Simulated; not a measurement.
Neutral francium, 87 electrons, occupied as [Rn] 7s1.

Method: scalar-relativistic Kohn-Sham, PBE, spin-polarised, spherical densities, finite nucleus; open shells are filled with parallel spins first (spin-orbit coupling, left out, can overturn this in heavy ions); Fermi nuclear charge, rms radius 5.6951 fm; hard spherical wall at 15 bohr; computed with a radial shooting solver on a logarithmic mesh with Libxc functionals.

Energy parts (eV):
part                       energy
total                  -659832.71
kinetic                 758988.75
electron-nucleus      -1656843.02
Hartree                 249661.07
exchange-correlation    -11639.50

Orbitals (lengths in bohr, moments of r in powers of bohr; r(max) is where P^2 peaks; r(90%) holds 90 % of the orbital's charge):
[
 {"orbital": "1s up", "occ.": "1", "eigenvalue (eV)": "-101308.7", "r(90%)": "0.0273", "<r^4>": "2.625e-07", "r(max)": "0.008955", "<1/r>": "111.3"},
 {"orbital": "1s down", "occ.": "1", "eigenvalue (eV)": "-101308.7", "r(90%)": "0.0273", "<r^4>": "2.625e-07", "r(max)": "0.008955", "<1/r>": "111.3"},
 {"orbital": "2s up", "occ.": "1", "eigenvalue (eV)": "-18535.35", "r(90%)": "0.0970", "<r^4>": "0.00003691", "r(max)": "0.05254", "<1/r>": "26.21"},
 {"orbital": "2s down", "occ.": "1", "eigenvalue (eV)": "-18535.35", "r(90%)": "0.0970", "<r^4>": "0.00003691", "r(max)": "0.05254", "<1/r>": "26.21"},
 {"orbital": "2p up", "occ.": "3", "eigenvalue (eV)": "-15675.97", "r(90%)": "0.0934", "<r^4>": "0.00003194", "r(max)": "0.04426", "<1/r>": "22.50"},
 {"orbital": "2p down", "occ.": "3", "eigenvalue (eV)": "-15675.97", "r(90%)": "0.0934", "<r^4>": "0.00003194", "r(max)": "0.04426", "<1/r>": "22.50"},
 {"orbital": "3s up", "occ.": "1", "eigenvalue (eV)": "-4572.322", "r(90%)": "0.236", "<r^4>": "0.001310", "r(max)": "0.1483", "<1/r>": "9.697"},
 {"orbital": "3s down", "occ.": "1", "eigenvalue (eV)": "-4572.320", "r(90%)": "0.236", "<r^4>": "0.001310", "r(max)": "0.1483", "<1/r>": "9.697"},
 {"orbital": "3p up", "occ.": "3", "eigenvalue (eV)": "-3765.981", "r(90%)": "0.245", "<r^4>": "0.001506", "r(max)": "0.1497", "<1/r>": "8.639"},
 {"orbital": "3p down", "occ.": "3", "eigenvalue (eV)": "-3765.980", "r(90%)": "0.245", "<r^4>": "0.001506", "r(max)": "0.1497", "<1/r>": "8.639"},
 {"orbital": "3d up", "occ.": "5", "eigenvalue (eV)": "-3003.840", "r(90%)": "0.230", "<r^4>": "0.001158", "r(max)": "0.1221", "<1/r>": "8.065"},
 {"orbital": "3d down", "occ.": "5", "eigenvalue (eV)": "-3003.838", "r(90%)": "0.230", "<r^4>": "0.001158", "r(max)": "0.1221", "<1/r>": "8.065"},
 {"orbital": "4s up", "occ.": "1", "eigenvalue (eV)": "-1106.116", "r(90%)": "0.501", "<r^4>": "0.02746", "r(max)": "0.3317", "<1/r>": "4.207"},
 {"orbital": "4s down", "occ.": "1", "eigenvalue (eV)": "-1106.113", "r(90%)": "0.501", "<r^4>": "0.02746", "r(max)": "0.3317", "<1/r>": "4.207"},
 {"orbital": "4p up", "occ.": "3", "eigenvalue (eV)": "-842.0563", "r(90%)": "0.542", "<r^4>": "0.03737", "r(max)": "0.3519", "<1/r>": "3.747"},
 {"orbital": "4p down", "occ.": "3", "eigenvalue (eV)": "-842.0535", "r(90%)": "0.542", "<r^4>": "0.03737", "r(max)": "0.3519", "<1/r>": "3.747"},
 {"orbital": "4d up", "occ.": "5", "eigenvalue (eV)": "-555.3537", "r(90%)": "0.580", "<r^4>": "0.04835", "r(max)": "0.3561", "<1/r>": "3.380"},
 {"orbital": "4d down", "occ.": "5", "eigenvalue (eV)": "-555.3505", "r(90%)": "0.580", "<r^4>": "0.04835", "r(max)": "0.3561", "<1/r>": "3.380"},
 {"orbital": "4f up", "occ.": "7", "eigenvalue (eV)": "-244.1451", "r(90%)": "0.622", "<r^4>": "0.06421", "r(max)": "0.3143", "<1/r>": "3.019"},
 {"orbital": "4f down", "occ.": "7", "eigenvalue (eV)": "-244.1416", "r(90%)": "0.622", "<r^4>": "0.06421", "r(max)": "0.3143", "<1/r>": "3.019"},
 {"orbital": "5s up", "occ.": "1", "eigenvalue (eV)": "-221.4719", "r(90%)": "1.06", "<r^4>": "0.5596", "r(max)": "0.7041", "<1/r>": "1.840"},
 {"orbital": "5s down", "occ.": "1", "eigenvalue (eV)": "-221.4664", "r(90%)": "1.06", "<r^4>": "0.5596", "r(max)": "0.7041", "<1/r>": "1.840"},
 {"orbital": "5p up", "occ.": "3", "eigenvalue (eV)": "-143.5016", "r(90%)": "1.21", "<r^4>": "0.9431", "r(max)": "0.7826", "<1/r>": "1.588"},
 {"orbital": "5p down", "occ.": "3", "eigenvalue (eV)": "-143.4939", "r(90%)": "1.21", "<r^4>": "0.9429", "r(max)": "0.7826", "<1/r>": "1.588"},
 {"orbital": "5d up", "occ.": "5", "eigenvalue (eV)": "-57.5754", "r(90%)": "1.52", "<r^4>": "2.343", "r(max)": "0.9070", "<1/r>": "1.272"},
 {"orbital": "5d down", "occ.": "5", "eigenvalue (eV)": "-57.5611", "r(90%)": "1.52", "<r^4>": "2.342", "r(max)": "0.9070", "<1/r>": "1.272"},
 {"orbital": "6s up", "occ.": "1", "eigenvalue (eV)": "-28.3673", "r(90%)": "2.53", "<r^4>": "18.03", "r(max)": "1.580", "<1/r>": "0.7367"},
 {"orbital": "6s down", "occ.": "1", "eigenvalue (eV)": "-28.3320", "r(90%)": "2.53", "<r^4>": "17.86", "r(max)": "1.580", "<1/r>": "0.7374"},
 {"orbital": "6p up", "occ.": "3", "eigenvalue (eV)": "-12.1998", "r(90%)": "3.33", "<r^4>": "54.30", "r(max)": "1.939", "<1/r>": "0.5643"},
 {"orbital": "6p down", "occ.": "3", "eigenvalue (eV)": "-12.0936", "r(90%)": "3.30", "<r^4>": "52.22", "r(max)": "1.936", "<1/r>": "0.5676"},
 {"orbital": "7s up", "occ.": "1", "eigenvalue (eV)": "-2.3371", "r(90%)": "7.99", "<r^4>": "1667", "r(max)": "4.604", "<1/r>": "0.2291"},
 {"orbital": "7p up", "occ.": "0", "eigenvalue (eV)": "-0.6169", "r(90%)": "10.5", "<r^4>": "4904", "r(max)": "6.633", "<1/r>": "0.1622"},
 {"orbital": "6d up", "occ.": "0", "eigenvalue (eV)": "-0.2875", "r(90%)": "9.48", "<r^4>": "2849", "r(max)": "4.536", "<1/r>": "0.2178"}
]

The highest occupied level is 7s up at -2.337 eV. Summed over all electrons, <r^2> = 99.24 bohr^2, which gives a Langevin (diamagnetic) susceptibility term of -78.6 x 10^-6 cm^3/mol. The pressure on the wall is 0.00149 GPa. Spin moment in Bohr magnetons: 1. The electron density at the nucleus is 4.459e+06 e/bohr^3 (large components only).

Timing: the run behind this needed 0.3 s of wall time on one thread (processor not recorded).
